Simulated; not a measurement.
All-electron atom: the rutherfordium ion Rf3+ in [Rn] 5f14 7s1.

Method: scalar-relativistic Kohn-Sham, r2SCAN, spin-polarised, spherical densities, finite nucleus; open shells are filled with parallel spins first (spin-orbit coupling, left out, can overturn this in heavy ions); meta-GGA in the generalised Kohn-Sham scheme; Fermi nuclear charge, rms radius 5.95 fm (estimated from 0.836 A^(1/3) + 0.57 fm); computed with a radial shooting solver on a logarithmic mesh with Libxc functionals.

Energy parts (eV):
part                       energy
total                 -1046660.31
kinetic                1309202.73
electron-nucleus      -2718736.57
Hartree                 378976.48
exchange-correlation    -16102.95

Orbitals (lengths in bohr, moments of r in powers of bohr; <r^-3> diverges for s and p1/2; r(max) is where P^2 peaks; r(90%) holds 90 % of the orbital's charge):
| orbital | occ. | eigenvalue (eV) | r(90%) | <r^2> | <r^-3> | r(max) |
|---|---|---|---|---|---|---|
| 1s up | 1 | -157837.3 | 0.0211 | 0.0001811 | - | 0.006350 |
| 1s down | 1 | -157837.3 | 0.0211 | 0.0001811 | - | 0.006350 |
| 2s up | 1 | -31080.81 | 0.0741 | 0.002659 | - | 0.03946 |
| 2s down | 1 | -31080.80 | 0.0741 | 0.002659 | - | 0.03946 |
| 2p up | 3 | -24492.83 | 0.0752 | 0.002577 | 81720 | 0.03520 |
| 2p down | 3 | -24492.83 | 0.0752 | 0.002577 | 81720 | 0.03520 |
| 3s up | 1 | -8183.598 | 0.180 | 0.01712 | - | 0.1129 |
| 3s down | 1 | -8183.593 | 0.180 | 0.01711 | - | 0.1129 |
| 3p up | 3 | -6398.817 | 0.194 | 0.01948 | 20870 | 0.1190 |
| 3p down | 3 | -6398.812 | 0.194 | 0.01948 | 20870 | 0.1190 |
| 3d up | 5 | -5135.418 | 0.184 | 0.01647 | 2027 | 0.09809 |
| 3d down | 5 | -5135.411 | 0.184 | 0.01647 | 2027 | 0.09809 |
| 4s up | 1 | -2260.239 | 0.373 | 0.07708 | - | 0.2502 |
| 4s down | 1 | -2260.219 | 0.373 | 0.07708 | - | 0.2502 |
| 4p up | 3 | -1679.219 | 0.414 | 0.09362 | 5852 | 0.2737 |
| 4p down | 3 | -1679.196 | 0.414 | 0.09362 | 5852 | 0.2737 |
| 4d up | 5 | -1195.301 | 0.437 | 0.1011 | 530.7 | 0.2762 |
| 4d down | 5 | -1195.276 | 0.437 | 0.1011 | 530.8 | 0.2762 |
| 4f up | 7 | -719.5219 | 0.436 | 0.09410 | 123.2 | 0.2353 |
| 4f down | 7 | -719.5015 | 0.436 | 0.09410 | 123.2 | 0.2353 |
| 5s up | 1 | -557.9785 | 0.742 | 0.3106 | - | 0.5064 |
| 5s down | 1 | -557.9577 | 0.742 | 0.3106 | - | 0.5064 |
| 5p up | 3 | -370.7284 | 0.852 | 0.4051 | 1539 | 0.5701 |
| 5p down | 3 | -370.7088 | 0.852 | 0.4050 | 1539 | 0.5701 |
| 5d up | 5 | -201.3979 | 0.998 | 0.5384 | 119.6 | 0.6318 |
| 5d down | 5 | -201.3600 | 0.998 | 0.5383 | 119.6 | 0.6318 |
| 6s up | 1 | -107.2645 | 1.62 | 1.454 | - | 1.049 |
| 6s down | 1 | -107.2600 | 1.62 | 1.454 | - | 1.049 |
| 6p up | 3 | -62.3938 | 2.07 | 2.313 | 248.1 | 1.276 |
| 6p down | 3 | -62.2920 | 2.04 | 2.275 | 250.6 | 1.276 |
| 5f up | 7 | -46.4148 | 1.46 | 1.040 | 16.51 | 0.7401 |
| 5f down | 7 | -46.3267 | 1.45 | 1.033 | 16.55 | 0.7398 |
| 7s up | 1 | -28.4960 | 3.83 | 8.164 | - | 2.499 |
| 7s down | 0 | -26.2041 | 3.88 | 8.277 | - | 2.471 |

The highest occupied level is 7s up at -28.496 eV. For comparison, the ionisation energy in NIST's Atomic Spectra Database is 31.87 eV (theoretical). In exact Kohn-Sham theory the highest level is minus the ionisation energy, but local and semilocal functionals leave it too shallow, through self-interaction and a potential that decays too fast; potentials with the right tail come closer. Summed over all electrons, <r^2> = 51.17 bohr^2, which gives a Langevin (diamagnetic) susceptibility term of -40.5 x 10^-6 cm^3/mol.

Cost: the run behind this took 0.31 s of wall time on one thread (processor not recorded).
